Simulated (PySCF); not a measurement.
PySCF input:

```python
from pyscf import gto, scf, dft

mol = gto.M(
    atom='''
    Li   -0.00000000   -0.00000000   -1.22408035
    O     0.00000000    0.00000000    0.45903013
    ''',
    basis='def2-tzvpd',
    charge=0,
    spin=1,
    symmetry='C2v',
    verbose=4,
)

mf = dft.UKS(mol, xc='m06l').density_fit(auxbasis='def2-universal-jkfit')
mf.grids.level = 4
mf.conv_tol = 1e-9
mf.max_cycle = 100
mf.max_memory = 1500
mf.kernel()
if not mf.converged:
    mf = mf.newton()
    mf.kernel(mf.make_rdm1())
mf.analyze()
```

Problem. Predict the final energy.

Solution. -82.71111 Eh (M06-L/def2-TZVPD).
